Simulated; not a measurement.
Consider the ligand exchange at the Al–O bond: `C[O][AlH][Br]` + H–F → `[F][AlH][Br]` + CH₃OH.

Calculated with an electronic-structure code (gas phase, PBE0-D4/def2-TZVP geometries, no zero-point term in ΔE). CCSD(T)/CBS adds triple-zeta CCSD(T) − MP2 to the extrapolated MP2 energy (def2 sets, frozen cores). This one scheme is used for every species. DFT in def2-TZVPP. For Br outer-core shells are correlated without core-valence functions, which leaves a few kJ/mol of doubt a bond. Scalar relativity is left out up to krypton. Each species was taken in one conformer, which may not be the lowest.

`C[O][AlH][Br]`:

Cartesian coordinates in Å:
```
C 1.275 0.221 0.103
O 0.028 -0.011 0.695
Al -1.539 -0.274 0.173
Br -1.956 -0.295 -2.044
H 1.667 1.188 0.431
H 1.982 -0.555 0.411
H 1.221 0.224 -0.992
H -2.677 -0.498 1.223
```

H–F:

```xyz
2

F     0.404   -0.220    0.001
H    -0.404    0.220   -0.001
```

`[F][AlH][Br]`:

```xyz
4

F     0.632   -1.554    0.221
Al    0.058   -0.059   -0.139
Br   -0.853    1.133    1.521
H     0.163    0.480   -1.602
```

CH₃OH:

Cartesian coordinates in Å:
```
C 0.198 -0.143 -0.259
O -0.881 -0.038 0.641
H 0.048 -1.058 -0.833
H 1.165 -0.218 0.254
H 0.239 0.698 -0.963
H -0.768 0.760 1.160
```

```csv
species,r2SCAN0 energy (Eh)
`C[O][AlH][Br]`,-2932.36131
H–F,-100.43389
`[F][AlH][Br]`,-2917.12092
CH₃OH,-115.69141
```

Work out ΔE.

ΔE = (-2917.12092) + (-115.69141) − (-2932.36131) − (-100.43389) = -0.01713 Eh = -45.0 kJ/mol. CCSD(T)/CBS gives -42.6 kJ/mol.

Largest T1 diagnostic among the species: 0.010.

The D4 term adds +6.7 kJ/mol with B3LYP and +3.8 kJ/mol with PBE0; it sums over pairs of atoms, weighted by their polarisabilities, and B3LYP, whose exchange is more repulsive, gets the larger term. Leaving LDA and LC-ωPBE aside and taking each functional with its dispersion term where it has one, the values, not all of them listed here, spread over 6.5 kJ/mol, from B97M-V to HSE06-D4. LDA lies +8.8 kJ/mol from PBE without D4.

B3LYP here is the variant with VWN-RPA as its local correlation; programs differ in this.

Wall times of runs on species here (2 to 8 atoms): HSE06-D4/def2-TZVPP single point, 0.75 s on 2 threads; PBE0-D4/def2-TZVPP single point (4 runs), 0.15 to 2.5 s each on 2 to 4 threads; B97M-V/def2-TZVPP single point (4 runs), 0.45 to 8 s each on 2 to 4 threads; PBE0-D4/def2-TZVP relaxation (4 runs), 0.76 to 19 s each on 2 to 4 threads; CCSD(T)/def2-TZVPP single point (4 runs), 0.25 to 80 s each on 2 to 4 threads; PBE0-D4/def2-TZVP vibrational analysis (4 runs), 1.2 to 93 s each on 2 to 4 threads. The processor was Arm Neoverse V2 (where recorded). Some hosts were shared with other jobs. The program was a development build.
